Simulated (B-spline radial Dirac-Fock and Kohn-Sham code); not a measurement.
# How the binding energies of Mt¹⁰⁸⁺ add up

System: the Mt¹⁰⁸⁺ ion in the configuration 1s1 (predicted ground configuration); nuclear rms radius 6.0196 fm (A = 277).

Input file task.json (cfg lists n, l and occupation; rrms is the nuclear radius in fm):

```json
{"items": [{
  "Z": 109,
  "q": 108,
  "cfg": [[1, 0, 1]],
  "A": 277,
  "rrms": 6.0196,
  "do": ["binding"]
}]}
```

Launch: `python xray_run.py task.json out`

These are calculated numbers from a radial atomic solver; the model is Dirac-Fock (average of configuration) total-energy differences with a finite nucleus, the Breit interaction including its frequency dependence, and self-energy and vacuum-polarisation corrections. Correlation and solid-state effects are left out. Energies are counted from the vacuum level.

All terms are in eV, carry their sign (relaxation lowers the binding energy) and add up to the binding energy; ⟨r⟩ is the mean radius of the orbital in the initial state.

```
subshell  −ε (Koopmans)  relaxation  Breit      QED  binding energy  ⟨r⟩ (bohr)
       K       200083.9        0.00   0.00  -496.10        199587.8       0.010
```

For the deepest level, K (1s), the Breit terms make up 0.000 % of the binding energy, QED -0.249 % and orbital relaxation 0.000 %.

Going to the tabulated ground configuration of the next ion removes an electron from K (1s), computed at 199587.8 eV. NIST lists 199605 ± 15 eV as the ionisation energy of this species (theoretical), +17.24 eV from the computed value.
